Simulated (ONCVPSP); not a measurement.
## Hg (Z = 80): ONCV pseudisation with LDA (Perdew-Wang 92), fully relativistic reference atom.

ONCVPSP 4.0.1 input, shortened (lines: element, Z, core and valence counts, functional; n l f; lmax; l rc ep ncon nbas qcut; lloc lpopt rc5 dvloc0; l nproj debl; icmod fcfact rcfact), LDA (Perdew-Wang 92), fully relativistic:

```
  Hg 80.00   12    2  -001012      upf
    1    0    2.00
    2    0    2.00
    2    1    6.00
    3    0    2.00
    3    1    6.00
    3    2   10.00
    4    0    2.00
    4    1    6.00
    4    2   10.00
    4    3   14.00
    5    0    2.00
    5    1    6.00
    5    2   10.00
    6    0    2.00
    2
    0    1.70    0.00    4    9    3.50
    1    1.70    0.10    5    8    4.10
    2    1.60    0.00    3    8    8.90
    4    3    1.25    2.00
    0    3    2.90
    1    2    2.30
    2    1    2.50
    1    0.30    0.00
```

Open shells are filled in proportion to 2j + 1.

All-electron outer shells of the reference configuration (LDA (PZ), scalar-relativistic, ld1.x):

| shell | level (eV) | outermost node (bohr) | outermost maximum (bohr) |
| --- | --- | --- | --- |
| 5p | -66.76 | 0.51 | 0.92 |
| 5d | -10.07 | 0.55 | 1.17 |
| 6s | -7.13 | 1.08 | 2.21 |

**Question.** Does the generator finish with these settings?

**Answer.** No. ONCVPSP 4.0.1 stopped with "optimize: ERROR ps0norm > uunorm, code will stop": the continuity conditions at rc already need more norm inside rc than the all-electron wave has, so norm conservation cannot be met. It happened in the s channel.

The ONCVPSP run behind this lasted 0.58 s of wall time on one thread (processor not recorded).
